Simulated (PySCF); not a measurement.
Two species compared at the same levels of theory.

First species: C3H11ClOSi2.
Z-matrix (Å and degrees, GFN2-xTB geometry), rows numbered from 1:
```
C 
O   1  1.3938
Si  2  1.6242  1  127.79
C   3  1.8945  2  102.26  1   177.28
Si  4  1.8949  3  116.05  2    39.97
C   5  1.9137  4  109.20  3    49.07
Cl  6  1.7833  5  109.45  4    56.92
H   1  1.0906  2  108.08  3  -177.32
H   1  1.0929  2  110.90  3    62.95
H   1  1.0925  2  111.01  3   -57.55
H   3  1.4675  2  110.94  1   -61.91
H   3  1.4700  2  111.22  1    57.75
H   4  1.0884  3  109.40  2   -83.01
H   4  1.0885  3  107.10  2   162.64
H   5  1.4665  4  113.33  3   -69.62
H   5  1.4692  4  110.59  3   166.81
H   6  1.0872  5  113.06  4   175.38
H   6  1.0869  5  112.36  4   -61.20
```

Second species: Vinyl butyrate, C6H10O2.
Atom-mapped SMILES: `[CH2:1]=[CH:2][O:3][C:4](=[O:5])[CH2:6][CH2:7][CH3:8]` (hydrogens: H9, H10 on C1; H11 on C2; H12, H13 on C6; H14, H15 on C7; H16, H17, H18 on C8)

Levels: PBE0/def2-SVPD for dipole moment, HOMO energy, LUMO energy, HOMO–LUMO gap, static isotropic polarisability and electronic spatial extent ⟨r²⟩ about the centre of nuclear charge; TDDFT PBE0/def2-SVPD for lowest singlet excitation; TDA PBE0/def2-SVPD for lowest triplet excitation (Tamm–Dancoff); GFN2-xTB for rotational constant A and rotational constant C. Geometries: GFN2-xTB. Each species is one conformer at its optimised geometry, gas phase, non-relativistic unless stated; the electronic structure was computed with PySCF and density fitting.

Dipoles, sizes and rotational constants follow the conformer. The torsions of the flexible species, by atom-mapped SMILES:
- `[CH3:1][O:2][SiH2:3][CH2:4][SiH2:5][CH2:6][Cl:7]`: C1–O2–Si3–C4 177°, O2–Si3–C4–Si5 40°, Si3–C4–Si5–C6 49°, C4–Si5–C6–Cl7 57°
- `[CH2:1]=[CH:2][O:3][C:4](=[O:5])[CH2:6][CH2:7][CH3:8]`: C1–C2–O3–C4 180°, C2–O3–C4–O5 0°, O3–C4–C6–C7 180°, C4–C6–C7–C8 180°

| property | column X | column Y |
| --- | --- | --- |
| dipole moment | 2.16 D | 1.71 D |
| HOMO energy | -7.90 eV | -7.45 eV |
| LUMO energy | 0.00 eV | -0.46 eV |
| HOMO–LUMO gap | 7.90 eV | 6.99 eV |
| lowest singlet excitation | 6.65 eV | 5.80 eV |
| lowest triplet excitation (Tamm–Dancoff) | 6.01 eV | 4.23 eV |
| static isotropic polarisability | 105.9 au | 82.6 au |
| electronic spatial extent ⟨r²⟩ about the centre of nuclear charge | 1758 bohr² | 1499 bohr² |
| rotational constant A | 2.035 GHz | 7.164 GHz |
| rotational constant C | 0.720 GHz | 0.767 GHz |

Q: Which column belongs to which species?

A: Column X is the first species and column Y the second. The first has 18 atoms and 82 electrons, the second 18 and 62.

Q: How does each property change from the first species to the second?

A: dipole moment -0.45 D; HOMO energy +0.45 eV; LUMO energy -0.46 eV; HOMO–LUMO gap -0.91 eV; lowest singlet excitation -0.85 eV; lowest triplet excitation (Tamm–Dancoff) -1.78 eV; static isotropic polarisability -23.3 au; electronic spatial extent ⟨r²⟩ about the centre of nuclear charge -259 bohr²; rotational constant A +5.129 GHz; rotational constant C +0.047 GHz.

On the first: The polarisability is 15.70 Å³ as a volume (1 au = 0.148185 Å³), or 1.29 au for each of the 82 electrons. In wavenumbers S1 is 53600 cm⁻¹ (1 eV = 8065.54 cm⁻¹).

On the second: No computed singlet falls in the visible range (750 to 380 nm, 1.65 to 3.26 eV); S1 lies 2.54 eV above its blue end. The polarisability is 12.24 Å³ as a volume (1 au = 0.148185 Å³), or 1.33 au for each of the 62 electrons.

Of two timed runs behind this (TDDFT PBE0/def2-SVPD; inputs of 18 atoms), the shorter needed 44 s of wall time and the longer 1.7 min, on one thread of Arm Neoverse V1 (where recorded). Some hosts were shared with other jobs.
